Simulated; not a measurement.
Series W(O)2X2: vertical IE (eV) at several levels, gas phase, relaxed structures. Core potentials for W in the def2 sets, no spin–orbit coupling. Names give formal oxidation states. A dash marks a value that wasn't run or was left out as unsound. The structures are stationary points that may keep the symmetry of their start. Remarks come from the PBE and PBE0 runs and from stability tests at other levels; not every state was tested. HOMO above LUMO (over both spins in singlets and doublets, within one spin in higher multiplets; at PBE or PBE0), or a gap under 0.15 eV within one spin, warns that the state may not be the lowest or that an electron is smeared out.

```
              species               state            geometry  PBE-D4/def2-TZVP  r2SCAN-D4/def2-TZVP                                                    remarks
      WO2Br2 (WBr2O2)  singlet to doublet   B3LYP-D4/def2-SVP             10.77                11.06  gap within one spin near zero at PBE or PBE0 (+1 doublet)
      WO2Cl2 (WCl2O2)  singlet to doublet  r2SCAN-D4/def2-SVP             11.27                11.45  gap within one spin near zero at PBE or PBE0 (+1 doublet)
                WO2F2  singlet to doublet     PBE-D4/def2-SVP             11.84                11.89                                                          –
     WO2(OH)2 (WO4H2)  singlet to doublet     PBE-D4/def2-SVP             10.78                10.86                                                          –
  WO2(NH2)2 (WN2O2H4)  singlet to doublet   B3LYP-D4/def2-SVP              9.45                 9.55  gap within one spin near zero at PBE or PBE0 (+1 doublet)
  WO2(CH3)2 (C2H6O2W)  singlet to doublet    PBE0-D4/def2-SVP             10.19                10.34  gap within one spin near zero at PBE or PBE0 (+1 doublet)
WO2(SMe)2 (C2H6O2S2W)  singlet to doublet  r2SCAN-D4/def2-SVP              8.90                    –                                                          –
```

Estimate the column for PBE0-D4/def2-TZVP.

WO2Br2 (WBr2O2) 11.32; WO2Cl2 (WCl2O2) 11.59; WO2F2 12.01; WO2(OH)2 (WO4H2) 10.99; WO2(NH2)2 (WN2O2H4) 9.77; WO2(CH3)2 (C2H6O2W) 10.61; WO2(SMe)2 (C2H6O2S2W) 9.20.

Over the 6 species that have every level, the mean is 10.72 at PBE-D4/def2-TZVP, 10.86 at r2SCAN-D4/def2-TZVP, 11.05 at PBE0-D4/def2-TZVP.

Run times: 69 timed runs behind this (inputs of 5 to 13 atoms) needed 1 s to 2.9 min of wall time each (median 6.5 s), on 2 to 4 threads of various AMD EPYC, Arm Neoverse and Intel Xeon processors, plus one NVIDIA H100 GPU for 8 of the runs. Of these: PBE-D4/def2-TZVP single point (21 runs, 5 to 13 atoms), 1 to 21 s each on 2 to 4 threads, plus one NVIDIA H100 GPU for 3 of the runs; PBE0-D4/def2-SVP relaxation (11 atoms), 6.5 s on 4 threads; B3LYP-D4/def2-SVP relaxation (2 runs, 5 to 9 atoms), 14 to 15 s each on 4 threads; r2SCAN-D4/def2-SVP relaxation (2 runs, 5 to 13 atoms), 12 s to 2.9 min each on 2 to 4 threads. This isn't a like-for-like benchmark. The hosts and some GPUs were shared, and the program was a development build.
